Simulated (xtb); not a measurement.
H4Si, charge +1, doublet, at a square-planar GFN2-xTB geometry, a stationary point not shown to be a minimum (a state made from the parent by changing its charge; the spin is typed, not shown lowest).

xtb was given this input:
```
$ xtb mol.xyz --gfn 2 --chrg 1 --uhf 1 --json

# file mol.xyz
5

Si     0.00000000    -0.00000000    -0.00000000
H      0.02874448     1.07228532     1.06628774
H     -0.02752798    -1.06593260     1.07267027
H      0.02752798     1.06593260    -1.07267027
H     -0.02874448    -1.07228532    -1.06628774
```

Question: What does this run give for the total energy, partial charges in atom order?

Answer: 
- total energy = -3.2350 Eh
- partial charges in atom order = Si1 0.48, H2 0.13, H3 0.13, H4 0.13, H5 0.13
